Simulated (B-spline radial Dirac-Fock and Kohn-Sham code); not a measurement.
## Electron momentum distribution of Am⁴⁶⁺: Compton profiles

System: Am⁴⁶⁺ in the configuration [Kr] 4d10 4f3.

Input file task.json (cfg lists n, l and occupation; rrms is the nuclear radius in fm):

```json
{"items": [{
  "Z": 95,
  "q": 46,
  "cfg": [[1, 0, 2], [2, 0, 2], [2, 1, 6], [3, 0, 2], [3, 1, 6], [3, 2, 10], [4, 0, 2], [4, 1, 6], [4, 2, 10], [4, 3, 3]],
  "A": 243,
  "rrms": 5.9048,
  "do": ["scatter"],
  "s": [0.0, 0.05, 0.1, 0.15, 0.2, 0.25, 0.3, 0.35, 0.4, 0.45, 0.5, 0.6, 0.7, 0.8, 0.9, 1.0, 1.1, 1.2, 1.4, 1.6, 1.8, 2.0, 2.5, 3.0, 3.5, 4.0, 5.0, 6.0],
  "pz": [0, 0.1, 0.2, 0.3, 0.4, 0.5, 0.6, 0.8, 1.0, 1.2, 1.4, 1.6, 1.8, 2.0, 2.5, 3.0, 4.0, 5.0, 7.0, 10.0, 15.0, 20.0, 30.0, 40.0, 60.0, 100.0],
  "hv_scatter": [1000, 2000, 10000, 17479.3, 50000, 200000, 500000, 1000000]
}]}
```

Launch: `python xray_run.py task.json out`

Calculated with an atomic code on a B-spline grid, using the impulse approximation on relativistic Hartree-Fock (Dirac-Fock) wave functions, averaged over the configuration. pz is in atomic units of momentum; subshell profiles are per electron, for a selection of subshells; open shells are spread over both j values by their weights.

```csv
pz,J total,J 2p3/2,J 3d3/2,J 3d5/2,J 4f7/2
0,1.926,0.0147,0.0231,0.0239,0.0384
0.6,1.921,0.0147,0.0231,0.0239,0.0384
0.8,1.917,0.0147,0.0231,0.0239,0.0384
1,1.913,0.0147,0.0231,0.0239,0.0384
1.2,1.907,0.0147,0.0231,0.0239,0.0384
1.4,1.900,0.0147,0.0231,0.0239,0.0384
1.6,1.891,0.0147,0.0231,0.0239,0.0384
1.8,1.882,0.0147,0.0231,0.0239,0.0384
2,1.872,0.0147,0.0231,0.0239,0.0384
2.5,1.840,0.0147,0.0231,0.0239,0.0384
3,1.801,0.0147,0.0231,0.0239,0.0383
4,1.700,0.0147,0.0231,0.0239,0.0383
5,1.571,0.0146,0.0230,0.0238,0.0380
7,1.264,0.0146,0.0228,0.0236,0.0358
10,0.8491,0.0144,0.0219,0.0225,0.0272
15,0.4805,0.0135,0.0175,0.0176,0.0109
20,0.3028,0.0119,0.0116,0.0112,0.00332
30,0.1310,0.00768,0.00363,0.00325,0.000291
40,0.06398,0.00424,0.00100,0.000831,3.22e-05
60,0.02116,0.00109,9.27e-05,6.65e-05,< 1e-6
100,0.005106,9.11e-05,2.54e-06,1.36e-06,< 1e-6
```

J(0) = 1.926. The 4d5/2 subshell gives the largest part, 16 %.

Mean momentum ⟨p⟩ by subshell (a.u.): 1s1/2 119, 2s1/2 42.1, 2p1/2 54.5, 2p3/2 42.9, 3s1/2 20.9, 3p1/2 24.8, 3p3/2 21.4, 3d3/2 25.7, 3d5/2 24.7, 4s1/2 12.1, 4p1/2 13.5, 4p3/2 12.3, 4d3/2 13.9, 4d5/2 13.5, 4f5/2 15.1, 4f7/2 14.9.
